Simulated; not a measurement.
Molecule: WH2, charge 0, multiplicity 5. The spin state was set by rule; other spins were not relaxed. SMILES: [WH2]

Atoms: W1, H2, H3. Bonds: W1-H2, W1-H3.

Optimised bond lengths (Å) and angles (degrees) at several levels: PBE/def2-TZVP with the program; wB97X-V/def2-TZVP with the program; MP2/def2-TZVP with the program.

```
coordinate  PBE/def2-TZVP  wB97X-V/def2-TZVP  MP2/def2-TZVP
----------  -------------  -----------------  -------------
W1-H2               1.716              1.721          1.719
H2-W1-H3            112.0              114.5          115.4
```
